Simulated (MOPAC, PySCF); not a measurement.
The scaffold BH2-X carries different groups X. Gas-phase values, no solvent. One relaxed conformer stands for each flexible species; it need not be the lowest. Strings in code marks are SMILES.

Quantity: vertical ionisation energy (energy after one electron is removed minus that of the parent at the parent's geometry), in eV.

Level 1: PBE-D3(BJ)/def2-TZVP // M06-2X/def2-TZVP (PySCF)
Level 2: PBE/6-31G* // M06-2X/def2-TZVP (PySCF)
Level 3: SVWN5/6-31G* // M06-2X/def2-TZVP (PySCF)
Level 4: minus the HOMO energy of PM6 // M06-2X/def2-TZVP (MOPAC)

```csv
species,level 2,level 3,level 4
`BC`,11.29,11.26,10.79
`BN(C)C`,9.35,9.53,9.66
`BBr`,10.55,10.69,10.32
```

Problem. What does level 1 give for each, and how far do the other levels lie from it on average?

Solution. 
- `BC`: 11.36
- `BN(C)C`: 9.48
- `BBr`: 10.57
Mean absolute difference from level 1, which has limits of its own, over these rows (drawn at random from the members that have all these levels): level 2 0.071 eV, level 3 0.088 eV, level 4 0.334 eV.
